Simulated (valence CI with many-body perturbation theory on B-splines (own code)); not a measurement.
Lv LXXXVI: E2, M1 decay

Level of theory: configuration interaction combined with many-body perturbation theory (CI+MBPT): three valence electrons over a frozen Dirac-Fock core [Ar] 3d10, a basis of 11 s, 11 p, 10 d, 8 f, 5 g, 2 h functions for each j, with the one-electron correlation potential Σ1, the two-electron term Σ2, the three-electron term Σ3, Breit, model QED; selected CI, second order for the rest, scaled by the run's own slope (own B-spline code, finite nucleus).

The last digits are not significant, and no measured levels were compared; by estimate large intervals hold to a few tenths of a per cent, small ones and those within an open d or f shell to about a per cent. The list stops below the first excitations out of the core. The start configuration was taken from a lighter ion of the sequence.

Lines 1 to 16 of 16 in falling wavelength, among levels below 3422.7 eV, chosen from the decays that carry over 1 % of a level's rate. Wavelengths and rates use the calculated energies. Electric multipoles are in the length gauge with retardation, E1 and E2 with the static RPA response of the core. M1 uses the relativistic operator with retardation. Weak lines are less certain than strong ones. Lines between different terms over intervals too small for the method are left out, as are lines whose strength nearly cancels.

Levels are named by their leading jj configuration (3d3/2^4 stands for four electrons in 3d with j = 3/2), which in mixed levels can hold well under half, so a name can repeat and another be missing. Letters in brackets count levels of one name in rising energy.

| λ vac (Å) | Upper | Lower | Type | A (s⁻¹) | Branch % |
| --- | --- | --- | --- | --- | --- |
| 10.76 | (4s 4p3/2 4d5/2) J=9/2 | (4s 4p1/2 4d5/2) J=5/2 [b] | E2 | 2.29e+08 | 1.8 |
| 10.66 | (4s 4p3/2 4d5/2) J=9/2 | (4s 4p1/2 4d5/2) J=7/2 | M1 | 6.28e+09 | 48.2 |
| 10.66 | (4s 4p3/2 4d5/2) J=9/2 | (4s 4p1/2 4d5/2) J=7/2 | E2 | 1.17e+09 | 9.0 |
| 10.53 | (4s 4p3/2 4d5/2) J=9/2 | (4s 4p1/2 4d5/2) J=5/2 [a] | E2 | 2.25e+09 | 17.3 |
| 10.47 | (4s 4p1/2 4p3/2) J=5/2 | (4s 4p1/2^2) J=1/2 | E2 | 3.06e+09 | 5.5 |
| 10.37 | (4s^2 4p3/2) J=3/2 | (4s^2 4p1/2) J=1/2 | M1 | 6.37e+09 | 28.7 |
| 10.37 | (4s^2 4p3/2) J=3/2 | (4s^2 4p1/2) J=1/2 | E2 | 3.88e+09 | 17.5 |
| 7.240 | (4s 4p1/2 4d3/2) J=5/2 | (4s^2 4p1/2) J=1/2 | E2 | 1.84e+10 | 11.8 |
| 7.181 | (4p1/2^2 4d3/2) J=3/2 | (4s 4p1/2^2) J=1/2 | E2 | 2.85e+10 | 6.2 |
| 6.389 | (4s 4p1/2 4d5/2) J=5/2 [b] | (4s^2 4p1/2) J=1/2 | E2 | 4.96e+10 | 1.8 |
| 6.381 | (4s 4p1/2 4d5/2) J=3/2 | (4s^2 4p1/2) J=1/2 | E2 | 6.02e+10 | 1.4 |
| 6.375 | (4p1/2^2 4d5/2) J=5/2 | (4s 4p1/2^2) J=1/2 | E2 | 4.01e+10 | 1.5 |
| 6.359 | (4s 4p3/2 4d5/2) J=1/2 | (4s^2 4p3/2) J=3/2 | E2 | 5.83e+10 | 1.3 |
| 6.083 | (4s 4p1/2 4f5/2) J=5/2 [b] | (4s 4p1/2^2) J=1/2 | E2 | 5.05e+10 | 2.6 |
| 6.082 | (4s 4p1/2 4f5/2) J=3/2 | (4s 4p1/2^2) J=1/2 | E2 | 4.91e+10 | 2.1 |
| 6.067 | (4s^2 4f5/2) J=5/2 | (4s^2 4p1/2) J=1/2 | E2 | 4.88e+10 | 2.7 |

The calculation behind this needed 1.9 min of wall time on one thread of Arm Neoverse N1. The host was shared with other jobs, which can slow a run.
